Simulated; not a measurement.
## Match the barriers

Saddle point of C3H10Si, closed shell (C₃H₁₀Si (C[SiH](C)C) → C₂H₆Si (C[Si]C) + CH₄; bonds formed: C2–H3; bonds broken: Si1–C2, Si1–H3), PBE0-D4/def2-TZVP structure:

```csv
atom,x (Å),y (Å),z (Å)
Si1,-0.6224,-0.2198,0.0720
C2,0.8458,-1.6252,-0.3806
H3,0.9472,-0.1208,-0.1753
C4,-0.2743,0.6008,1.7630
C5,-0.7926,1.0570,-1.3405
H6,0.4354,-2.0556,-1.2919
H7,1.9191,-1.4693,-0.5331
H8,0.7212,-2.3179,0.4494
H9,-1.2186,0.7630,2.2876
H10,0.2481,1.5566,1.6934
H11,0.3228,-0.0739,2.3826
H12,-0.4459,0.6151,-2.2786
H13,-1.8471,1.3079,-1.4772
H14,-0.2387,1.9820,-1.1708
```

Program: an electronic-structure code. Basis: def2-TZVPP, with def2-QZVPP for the basis limit. Cores are frozen in the correlated methods. B3LYP uses VWN-RPA correlation. Extrapolation: Hartree–Fock as exp(−7.88 √X), correlation as X^−2.97. Four methods, as single points on the PBE0-D4 structures, gave these electronic barriers from the start structure: 335.7, 382.4, 398.1, 476.1 kJ/mol.

(1) The methods were, in alphabetical order, B3LYP-D4, HF, MP2, SPW92. Which gave which? (A judgement: the text doesn't fix the answer.)

No T1 diagnostic of these runs exceeds 0.016. The restricted Hartree–Fock reference is unstable towards an unrestricted one at one or more of these structures. The end structure is not quite a true minimum (one mode of 68i cm⁻¹).

Answers

(1) Computed: SPW92 335.7; B3LYP-D4 382.4; MP2 398.1; HF 476.1 kJ/mol. For comparison, CCSD(T) at an estimated basis limit (MP2 extrapolated from triple and quadruple zeta, plus CCSD(T) − MP2 in triple zeta) gives 391.2 kJ/mol.

Losses and insertions of silylenes and their heavier kin drive the gas-phase chemistry of silicon and germanium vapour deposition.

For scale, one of the runs: CCSD(T)/def2-TZVPP, 275 basis functions, launched by `dft run in.yaml --threads 4 --pin off --events-out ev --progress --plain --max-ram 9574MiB`. Time: 2.8 min of wall clock on 4 CPU threads of an Arm Neoverse V1; the host was shared. Peak host memory: 7.4 GiB.
